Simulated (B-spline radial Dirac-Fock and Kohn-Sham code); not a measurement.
**X-ray lines that fill the 2p1/2 vacancy in Th³⁺**

System: the Th³⁺ ion in the configuration 1s2 2s2 2p6 3s2 3p6 3d10 4s2 4p6 4d10 4f14 5s2 5p6 5d10 5f1 6s2 6p6.

The computed values come from a radial atomic solver: a relativistic independent-particle model: LDA orbitals of the hole state, radiative multipoles to third order, Auger rates from the Coulomb interaction with a continuum orbital, Dirac-Fock energies.

```tsv
line	multipole	energy (eV)	width (meV)	share (%)
L2-M1	E1	14501.8	79.0	2.08
L2-M3	E2	15639.6	3.90	0.103
L2-M4	E1	16200.1	2910	76.8
L2-N1	E1	18357.0	21.4	0.564
L2-N3	E2	18719.5	1.16	0.0306
L2-N4	E1	18974.3	642	16.9
L2-N6	E2	19348.4	3.79	0.0999
L2-O1	E1	19394.9	5.42	0.143
L2-O4	E1	19598.1	121	3.19
L2-P1	E1	19646.8	1.14	0.0301
```

The listed lines hold 100.0 % of the radiative rate. The radiative width is 3.79 eV in the length form and 3.88 eV in the velocity form; the two differ because the transition energies are not eigenvalue differences of the potential that gave the orbitals.
